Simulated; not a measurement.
`BC(=O)N=C` + `F[SiH2]F` → `B[SiH](F)F` + `C=NC=O`  (formal exchange of groups at a B–C bond)

Calculated with an electronic-structure code (gas phase, PBE0-D4/def2-TZVP geometries, no zero-point term in ΔE). CCSD(T)/CBS adds triple-zeta CCSD(T) − MP2 to the extrapolated MP2 energy (def2 sets, frozen cores). This one scheme is used for every species. DFT in def2-TZVPP. One conformer a species, not always the lowest. Close contacts that the SMILES don't draw, and that count in the energies: O···B 1.66 Å in `BC(=O)N=C`.

```csv
level,ΔE (kcal/mol)
PBE-D4,13.3
revPBE-D4,11.8
BLYP-D4,10.4
ωB97X-V,7.5
revPBE,11.5
PBE0,10.4
BHLYP,5.7
RPA@PBE/def2-TZVPP,6.6
```

(1) What does CCSD(T)/CBS give? (Best estimate.)

(2) What do rigid-rotor, harmonic-oscillator terms from PBE0-D4/def2-TZVP frequencies (298.15 K, 1 bar) make of the CCSD(T)/CBS value? (An estimate is asked.)

Largest T1 diagnostic among the species: 0.018.

## Answers

(1) The calculation gave: +7.1 kcal/mol. The listed levels differ from it by 6.2, 4.7, 3.3, 0.4, 4.4, 3.3, -1.4, -0.5 kcal/mol.

(2) Computed: ΔZPE = -0.1 kcal/mol, ΔH = +7.6 kcal/mol, ΔS = 33 J/(mol·K), ΔG = +5.2 kcal/mol. Modes under 50 cm⁻¹ make the entropy rough.

From r2SCAN to r2SCAN0 (25 % exact exchange), in def2-TZVPP and without D4, ΔE moves by −2.0 kcal/mol. Leaving LDA and LC-ωPBE aside and taking each functional with its dispersion term where it has one, the values, not all of them listed here, spread over 7.7 kcal/mol, from BHLYP-D4 to PBE-D4. LDA lies +6.0 kcal/mol from PBE without D4. At CCSD(T), def2-SVP lies +0.7 kcal/mol from the extrapolated value and def2-TZVPP +0.2 kcal/mol.

CCSD(T)/CBS has its own doubt, a few kJ/mol and more with outer-core shells, so smaller differences from it don't rank the levels.

Wall times of runs on species here (5 to 9 atoms): revPBE-D4/def2-TZVPP single point (4 runs), 0.45 to 2.2 s each; PBE-D4/def2-TZVPP single point (4 runs), 0.55 to 2.7 s each; PBE0-D4/def2-TZVPP single point (4 runs), 0.6 to 3 s each; CCSD(T)/def2-SVP single point (4 runs), 0.3 to 4.1 s each; PBE0-D4/def2-TZVP relaxation (4 runs), 2.6 to 45 s each; PBE0-D4/def2-TZVP vibrational analysis (4 runs), 4.1 s to 1.9 min each. They ran on 2 to 4 threads of various Arm Neoverse processors. The hosts were shared, and the program was a development build.
